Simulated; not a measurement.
Results of a calculation; reference values are marked as such.
All-electron atom: Pb III in [Hg] (the NIST ground configuration). Level of theory: scalar-relativistic Kohn-Sham, AM05, spin-polarised, spherical densities, finite nucleus; Fermi nuclear charge, rms radius 5.5012 fm (a radial shooting solver on a logarithmic mesh with Libxc functionals).

Local quantities along the radius. ELF = 1/(1 + alpha^2) is the electron localisation function; alpha = (tau - tau_W)/tau_unif compares the Pauli kinetic energy density with that of the uniform gas (summed over spins). tau is taken from the large components.

```
   r/bohr * ELF (the largest magnitude, 0.999, reaches the edge; | marks zero)
 0.001726 |                                                      *
  0.00232 |                                                      *
 0.003119 |                                                      *
 0.004194 |                                                      *
 0.005639 |                                                      *
 0.007581 |                                                     *
  0.01019 |                                                  *
   0.0137 |                                        *
  0.01842 |                       *
  0.02477 |                  *
   0.0333 |                             *
  0.04478 |                                       *
   0.0602 |                                   *
  0.08094 |                    *
   0.1088 |                         *
   0.1463 |                                      *
   0.1967 |                         *
   0.2645 |                 *
   0.3584 |                                     *
   0.4819 |                                *
   0.6479 |                *
    0.871 |                              *
    1.171 |                                  *
    1.574 |                        *
    2.117 |                   *
    2.846 |                 *
    3.826 |          *
    5.144 |  *
    6.917 *
```

On this mesh the ELF has minima near r = 0.025, 0.094, 0.23, 0.65 bohr, which separate the shells, and maxima near 0.045 (0.73), 0.15 (0.71), 0.41 (0.71), 1.0 (0.66).

Run time: the calculation behind this needed 0.37 s of wall time on one thread (processor not recorded).
